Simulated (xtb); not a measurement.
C₉H₈OS, SMILES Cc1csc(-c2ccco2)c1. All values are semi-empirical tight-binding results from xtb (GFN2-xTB unless named), good for trends rather than for accurate numbers. The structure is a stationary point at GFN2-xTB. The values are those of a single conformer.

**Question.** Estimate the properties. (An estimate is asked for; the answer gives what the named calculation found.)

**Answer.** 
| Item | Value |
|---|---|
| point group as xtb finds it | Cs |
| orbital gap | 2.91 eV |
| zero-point energy | 88.8 kcal/mol |
| G − E(el) at 298.15 K (modified RRHO) | 66.1 kcal/mol |
| static polarisability (D4 model) | 121.3 bohr³ |
| solvation energy, GFN2-xTB/ALPB(water) | -0.2 kcal/mol |
| solvation energy, GFN2-xTB/ALPB(methanol) | -7.9 kcal/mol |
